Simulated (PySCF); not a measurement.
## NMR data sheet: CH12OSi4

```yaml
Formula: CH12OSi4
SMILES: CO[Si@@H]([SiH3])[SiH2][SiH3]
Point_group_of_the_computed_structure: C1
Degrees_of_unsaturation: 0
Carbon_signals: 1
Proton_signals: 6
```

Atom-mapped SMILES (the numbers label the heavy atoms): `[CH3:1][O:2][Si@@H:3]([SiH3:4])[SiH2:5][SiH3:6]`; H(Xn) means a hydrogen on atom n. Ha(Si5) is pro-R; Hb(Si5) is pro-S.

How the numbers were obtained: GIAO PBE0/pcSseg-1 shieldings, geometry: GFN2-xTB, in PySCF (one conformer, equivalent nuclei averaged, in vacuum, relativity neglected).

Shifts are taken against calculated references (same method and geometry level): 1H, 13C, 29Si vs TMS; H2O for 17O.

| carbon | δC, type | δH (multiplicity) | HMBC from (2–3 bonds) | span of the C tensor (ppm) |
| --- | --- | --- | --- | --- |
| C1 | 55.5, CH3 | 3.60 (s) | H(Si3) | 83 |

Other nuclei:
| atoms | nucleus | environment | δ (ppm) | σ (ppm) |
| --- | --- | --- | --- | --- |
| H(Si3) | 1H | hydrogen on a silicon bonded to O, 2 Si | 5.82 | 25.90 |
| H(Si6) | 1H | hydrogen on a silicon bonded to Si | 3.58 | 28.13 |
| H(Si4) | 1H | hydrogen on a silicon bonded to Si | 3.48 | 28.23 |
| Hb(Si5) | 1H | hydrogen on a silicon bonded to 2 Si | 3.44 | 28.27 |
| Ha(Si5) | 1H | hydrogen on a silicon bonded to 2 Si | 3.25 | 28.47 |
| Si3 | 29Si | silicon bonded to O, 2 Si, H | -5.2 | 354.4 |
| Si6 | 29Si | silicon bonded to Si, 3 H | -115.3 | 464.4 |
| Si5 | 29Si | silicon bonded to 2 Si, 2 H | -123.5 | 472.7 |
| Si4 | 29Si | silicon bonded to Si, 3 H | -128.8 | 478.0 |
| O2 | 17O | oxygen bonded to C, Si | -15.3 | 351.4 |

δC 55.5: methyl carbon bonded to O; deshielded by the electronegative neighbour. δH 5.82: hydrogen on a silicon bonded to O, 2 Si. δH 3.60: hydrogen on a methyl carbon bonded to O; its carbon carries O, an electronegative neighbour. δH 3.58, 3.48: hydrogen on a silicon bonded to Si. δH 3.44, 3.25: hydrogen on a silicon bonded to 2 Si.

Shifts are as computed. Against solution values, carbons near 30 ppm lie about +3 ppm off and those near 130 ppm about +5 ppm. Of 1211 compounds with measured shifts, 218 miss one by over three times the rms of a fit or turn the order of signals round; such compounds aren't used in these exercises. Experimental scales use liquid or dissolved standards, which lie at an offset from isolated H2O (liquid H2O: subtract about 36 ppm). No couplings were computed; multiplicities are counted from neighbouring protons, with m where these are inequivalent, close in shift, in a saturated or five-membered ring or joined by F or P, and br s for small geminal =CH2 splittings.

Time and hardware: the PBE0/pcSseg-1 NMR shielding run behind this (18 atoms in its input) took 68 s of wall time on one thread of Arm Neoverse N1, with a peak memory of 0.86 GiB. The host was shared, so the time is rough.
